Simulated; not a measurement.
The mendelevium ion Md3+, configuration [Rn] 5f11 7s1 (not the ground configuration). Calculated with a radial shooting solver on a logarithmic mesh with Libxc functionals: Dirac Kohn-Sham, LDA (Slater exchange, Perdew-Wang correlation), spin-unpolarised, spherical densities, finite nucleus; open shells are shared between the two j in proportion to 2j + 1; Fermi nuclear charge, rms radius 5.89 fm (estimated from 0.836 A^(1/3) + 0.57 fm).

Radial electron density D(r) = 4 pi r^2 rho(r):

r (bohr),D(r) (e/bohr)
0.001262,50.49
0.001724,70.43
0.002355,94.80
0.003217,121.7
0.00436,146.2
0.005957,163.1
0.008138,165.5
0.01112,154.4
0.01507,143.9
0.02058,153.8
0.02812,184.9
0.03842,199.4
0.05207,175.4
0.07113,166.6
0.09718,196.8
0.1328,170.5
0.1799,129.7
0.2458,149.1
0.3358,106.6
0.4588,56.70
0.6268,51.58
0.8494,35.10
1.16,19.48
1.585,8.922
2.166,2.697
2.935,0.7378
4.01,0.1570
5.478,0.01189
7.484,0.0001773

D(r) has 4 maxima, at r = 0.00728, 0.0366, 0.104, 0.250 bohr, and minima at 0.0158, 0.0641, 0.181 bohr, inside which lie 2.14, 10.73, 30.37 electrons.

The run behind this took 0.26 s (wall time) on one thread (processor not recorded).
